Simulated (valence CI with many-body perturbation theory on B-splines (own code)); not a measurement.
# E1 line list for Th⁷⁺

Level of theory: configuration interaction combined with many-body perturbation theory (CI+MBPT): five valence electrons over a frozen Dirac-Fock core [Xe] 4f14 5d10, radial functions for each j: 9 s, 9 p, 8 d, 6 f, 3 g, 1 h, with the one-electron correlation potential Σ1 (screened to all orders), the two-electron term Σ2, the three-electron term Σ3, Breit, model QED; selected single and double excitations, second order for the rest, scaled by the run's own slope (own B-spline code, finite nucleus).

No measured spectrum was set against this ion. As an estimate, levels hold to about 250 cm⁻¹ or 0.2 % of their energy and the worst to 1 %, as in measured heavy ions of charge 2 to 7; those with d or f electrons hold less well. Core correlation moves these levels by up to 13000 cm⁻¹, and in measured spectra 5 to 20 % of such shifts remained as error; rates that hang on mixing are uncertain with them. Among the levels kept, up to 530 cm⁻¹ of a level comes from second order outside the variational space, and about a tenth of that is noise between levels of different J, which matters for small intervals.

Lines 101 to 143 of 143 in falling wavelength, among levels below 294660 cm⁻¹, chosen from the strongest by gf and those to the six lowest levels. Wavelengths and rates use the calculated energies, so an error of 400 cm⁻¹ moves a line at 63.50 nm by 0.25 % and its rate by three times that or more. Electric multipoles are in the length gauge, E1 and E2 with the static RPA response of the core. Weak lines are less certain than strong ones. Lines between different terms over intervals too small for the method are left out, as are lines whose strength nearly cancels. The highest levels of a list are the least certain.

Levels are named by their leading jj configuration (3d3/2^4 stands for four electrons in 3d with j = 3/2), which in mixed levels can hold well under half, so a name can repeat and another be missing. Letters in brackets count levels of one name in rising energy.

```tsv
λ vac (nm)	Upper	Lower	A (s⁻¹)	log gf	Branch %
63.50	(6s^2 6p1/2^2 6d5/2) J=5/2	(6s^2 6p1/2 6p3/2^2) J=3/2	1.34e+08	-1.31	0.9
63.45	(6s^2 6p1/2 6p3/2 6d5/2) J=7/2	(5f7/2 6s^2 6p1/2^2) J=7/2	3.15e+05	-3.82	0.0
62.54	(6s^2 6p1/2 6p3/2 6d5/2) J=5/2	(5f7/2 6s^2 6p1/2^2) J=7/2	2.06e+04	-5.14	0.0
62.22	(6s 6p1/2^2 6p3/2^2) J=3/2	(6s^2 6p1/2 6p3/2^2) J=5/2	1.06e+09	-0.61	9.4
62.18	(6s^2 6p1/2 6p3/2 6d5/2) J=3/2	(5f5/2 6s^2 6p1/2^2) J=5/2	1.18e+05	-4.56	0.0
61.90	(6s^2 6p1/2 6p3/2 6d3/2) J=7/2	(5f5/2 6s^2 6p1/2^2) J=5/2	9.24e+06	-2.37	1.2
60.65	(6s^2 6p1/2 6p3/2 6d5/2) J=9/2	(5f7/2 6s^2 6p1/2^2) J=7/2	4.62e+06	-2.59	0.7
60.26	(6s^2 6p1/2 6p3/2 6d5/2) J=7/2	(5f5/2 6s^2 6p1/2^2) J=5/2	4.25e+06	-2.73	0.6
59.61	(6s^2 6p1/2 6p3/2 6d3/2) J=5/2 [b]	(5f7/2 6s^2 6p1/2^2) J=7/2	4.48e+06	-2.84	0.0
59.52	(6s 6p1/2^2 6p3/2^2) J=1/2	(6s^2 6p1/2 6p3/2^2) J=3/2	3.04e+06	-3.49	0.1
59.44	(6s^2 6p1/2 6p3/2 6d5/2) J=5/2	(5f5/2 6s^2 6p1/2^2) J=5/2	8.68e+06	-2.56	0.3
59.15	(6s 6p1/2^2 6p3/2^2) J=3/2	(6s^2 6p1/2 6p3/2^2) J=3/2	4.21e+08	-1.05	3.7
56.80	(6s^2 6p1/2 6p3/2 6d3/2) J=5/2 [b]	(5f5/2 6s^2 6p1/2^2) J=5/2	1.82e+06	-3.28	0.0
55.39	(6s^2 6p1/2 6p3/2 6d3/2) J=3/2	(6s^2 6p1/2 6p3/2^2) J=1/2	8.37e+07	-1.81	2.2
55.18	(6s^2 6p1/2 6p3/2 6d3/2) J=1/2	(6s^2 6p1/2 6p3/2^2) J=1/2	9.87e+07	-2.05	10.3
53.66	(6s^2 6p1/2 6p3/2 6d5/2) J=3/2	(6s^2 6p1/2 6p3/2^2) J=1/2	4.07e+07	-2.15	5.0
53.61	(6s^2 6p1/2^2 7s) J=1/2	(6s^2 6p1/2 6p3/2^2) J=1/2	1.01e+08	-2.06	0.5
51.65	(6s^2 6p1/2 6p3/2 6d3/2) J=5/2 [a]	(6s^2 6p1/2 6p3/2^2) J=5/2	2.13e+08	-1.29	17.9
51.49	(6s^2 6p1/2 6p3/2 6d3/2) J=3/2	(6s^2 6p1/2 6p3/2^2) J=5/2	5.86e+08	-1.03	15.8
49.99	(6s^2 6p1/2 6p3/2 6d5/2) J=3/2	(6s^2 6p1/2 6p3/2^2) J=5/2	5.00e+07	-2.13	6.1
49.92	(6s^2 6p1/2^2 6d3/2) J=3/2	(6s^2 6p1/2^2 6p3/2) J=3/2	5.36e+08	-1.10	49.3
49.82	(6s^2 6p1/2 6p3/2 6d3/2) J=7/2	(6s^2 6p1/2 6p3/2^2) J=5/2	1.89e+08	-1.25	25.5
49.51	(6s^2 6p1/2 6p3/2 6d3/2) J=5/2 [a]	(6s^2 6p1/2 6p3/2^2) J=3/2	4.69e+07	-1.99	3.9
49.37	(6s^2 6p1/2 6p3/2 6d3/2) J=3/2	(6s^2 6p1/2 6p3/2^2) J=3/2	1.64e+08	-1.62	4.4
49.20	(6s^2 6p1/2 6p3/2 6d3/2) J=1/2	(6s^2 6p1/2 6p3/2^2) J=3/2	3.63e+08	-1.58	38.0
48.75	(6s^2 6p1/2 6p3/2 6d5/2) J=7/2	(6s^2 6p1/2 6p3/2^2) J=5/2	5.31e+07	-1.82	6.9
48.46	(6s 6p1/2^2 6p3/2^2) J=5/2	(6s^2 6p1/2^2 6p3/2) J=3/2	4.60e+08	-1.01	45.3
48.21	(6s^2 6p1/2 6p3/2 6d5/2) J=5/2	(6s^2 6p1/2 6p3/2^2) J=5/2	8.13e+08	-0.77	23.6
47.99	(6s^2 6p1/2 6p3/2 6d5/2) J=3/2	(6s^2 6p1/2 6p3/2^2) J=3/2	2.10e+08	-1.54	25.7
47.95	(6s^2 6p1/2^2 7s) J=1/2	(6s^2 6p1/2 6p3/2^2) J=3/2	3.34e+06	-3.64	0.0
46.46	(6s^2 6p1/2 6p3/2 6d3/2) J=5/2 [b]	(6s^2 6p1/2 6p3/2^2) J=5/2	4.42e+08	-1.07	0.9
46.35	(6s^2 6p1/2 6p3/2 6d5/2) J=5/2	(6s^2 6p1/2 6p3/2^2) J=3/2	8.28e+08	-0.80	24.1
44.72	(6s^2 6p1/2 6p3/2 6d3/2) J=5/2 [b]	(6s^2 6p1/2 6p3/2^2) J=3/2	3.54e+09	-0.20	7.5
44.43	(6s^2 6p1/2^2 6d5/2) J=5/2	(6s^2 6p1/2^2 6p3/2) J=3/2	1.41e+10	0.40	94.5
42.45	(6s 6p1/2^2 6p3/2^2) J=1/2	(6s^2 6p1/2^2 6p3/2) J=3/2	3.01e+09	-0.79	80.9
42.26	(6s 6p1/2^2 6p3/2^2) J=3/2	(6s^2 6p1/2^2 6p3/2) J=3/2	9.77e+09	0.02	86.5
37.10	(6s^2 6p1/2 6p3/2 6d3/2) J=5/2 [a]	(6s^2 6p1/2^2 6p3/2) J=3/2	4.04e+08	-1.30	34.0
37.02	(6s^2 6p1/2 6p3/2 6d3/2) J=3/2	(6s^2 6p1/2^2 6p3/2) J=3/2	2.41e+09	-0.70	64.8
36.92	(6s^2 6p1/2 6p3/2 6d3/2) J=1/2	(6s^2 6p1/2^2 6p3/2) J=3/2	4.72e+07	-2.71	4.9
36.24	(6s^2 6p1/2 6p3/2 6d5/2) J=3/2	(6s^2 6p1/2^2 6p3/2) J=3/2	1.74e+08	-1.86	21.3
36.21	(6s^2 6p1/2^2 7s) J=1/2	(6s^2 6p1/2^2 6p3/2) J=3/2	1.95e+10	-0.12	99.2
35.29	(6s^2 6p1/2 6p3/2 6d5/2) J=5/2	(6s^2 6p1/2^2 6p3/2) J=3/2	1.26e+09	-0.85	36.8
34.34	(6s^2 6p1/2 6p3/2 6d3/2) J=5/2 [b]	(6s^2 6p1/2^2 6p3/2) J=3/2	4.26e+10	0.66	90.2
```

Timing: the calculation behind this took 13 min of wall time on one thread of Intel Xeon at 2.3 GHz. The host was shared with other jobs.
